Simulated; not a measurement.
Results of a calculation; reference values are marked as such.
Effect of the nuclear size on neutral tennessine, [Rn] 5f14 6d10 7s2 7p5. Code: a radial shooting solver on a logarithmic mesh with Libxc functionals. Model: Dirac Kohn-Sham, relativistic LDA (MacDonald-Vosko exchange, VWN5 correlation), spin-unpolarised, spherical densities, finite nucleus; open shells fill j = l - 1/2 first; Fermi nuclear charge, rms radius 6.13 fm. The rms radius is varied about that value; shifts are against it.

| rms radius (fm) | total energy shift (eV) | density at nucleus (e/bohr^3) | 1s1/2 shift (meV) | 2s1/2 shift (meV) | 6s1/2 shift (meV) | 6p1/2 shift (meV) | 7s1/2 shift (meV) | 7p1/2 shift (meV) | 7p3/2 shift (meV) |
|---|---|---|---|---|---|---|---|---|---|
| 5.2341 | -1220 | 6.382e+07 | -418000 | -94900 | -541 | -94.5 | -87.5 | -9.06 | 3.89 |
| 5.8899 | -325 | 5.642e+07 | -112000 | -25300 | -144 | -25.3 | -23.3 | -2.43 | 1.04 |
| 6.1289 | 0 | 5.412e+07 | 0.000 | 0.000 | 0.000 | 0.000 | 0.000 | 0.000 | 0.000 |
| 6.5518 | 574 | 5.047e+07 | 197000 | 44600 | 254 | 44.8 | 41.0 | 4.30 | -1.84 |
| 6.8215 | 940 | 4.839e+07 | 323000 | 72900 | 415 | 73.4 | 67.1 | 7.04 | -3.02 |

Slopes of the eigenvalues against <r^2> in GHz/fm^2, as finite differences over the two radii next to the reference (eigenvalue slopes, not the field-shift constants of lines): 1s1/2 9060000, 2s1/2 2050000, 6s1/2 11700, 6p1/2 2060, 7s1/2 1890, 7p1/2 197, 7p3/2 -84.6.

Run times: 5 timed runs behind this needed 0.18 to 0.19 s of wall time each (median 0.18 s), on one thread (processor not recorded).
